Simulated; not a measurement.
## Ligand exchange: GaH2Br + GeH3(NH2) → GaH2(NH2) + GeH3Br

Species: GaH2Br `[GaH2][Br]`, singlet; GeH3(NH2), singlet; GaH2(NH2), singlet; GeH3Br `[GeH3][Br]`, singlet. The partners trade Br for NH2: Ga–Br and Ge–NH2 bonds give way to Ga–NH2 and Ge–Br.

Shapes, held fixed at every level: PBE0-D4/def2-TZVP. Programs: an electronic-structure code. The zero-point and thermal change to 298 K, harmonic and unscaled (PBE0-D4/def2-TZVP), is -0.2 kJ/mol.

| level | kind | ΔH(298 K) (kJ/mol) | less CCSD(T)/def2-TZVPP | core time (sum over the molecules) |
| --- | --- | --- | --- | --- |
| HF/def2-SVP | Hartree–Fock | +13.3 | +9.3 | – |
| r2SCAN-D4/def2-TZVPP | meta-GGA | +1.8 | -2.2 | 19 s |
| B3LYP-D4/def2-TZVPP | global hybrid | +2.0 | -2.0 | 14 s |
| PBE0-D4/def2-TZVPP | global hybrid | +3.6 | -0.4 | 10 s |
| wB97M-V/def2-TZVPP | range-separated hybrid | +3.1 | -0.9 | 41 s |
| CCSD(T)/def2-SVP | coupled cluster or CI | +3.3 | -0.7 | 12 s |
| CCSD(T)/def2-TZVPP | coupled cluster or CI | +4.0 | 0.0 | 1.8 min |

The highest level, CCSD(T)/def2-TZVPP, gives ΔH(298 K) = +4.0 kJ/mol; the levels span +1.8 to +13.3. That is about zero within the method's error. The column of differences is taken from that level and isn't an error. No measured value is set beside it here. Relativity is left out for Br, Ga, Ge unless named. Correlated rows may include outer-core shells of Br, Ga, Ge, which these sets cover unevenly. Core time is wall time times threads, on shared x86 and Arm servers, and rough.

Cost: 28 timed runs behind this (inputs of 4 to 7 atoms) took 0.45 to 38 s of wall time each (median 1.9 s), on 2 to 4 threads of AMD EPYC 9R45 or Arm Neoverse V2 (where recorded). For example: PBE0-D4/def2-TZVPP single point (4 runs), 0.45 to 1.4 s each; PBE0-D4/def2-TZVP vibrational analysis (4 runs), 11 to 38 s each. The times give a sense of scale, and aren't a controlled comparison. Some hosts were shared with other jobs. The program was a development build.
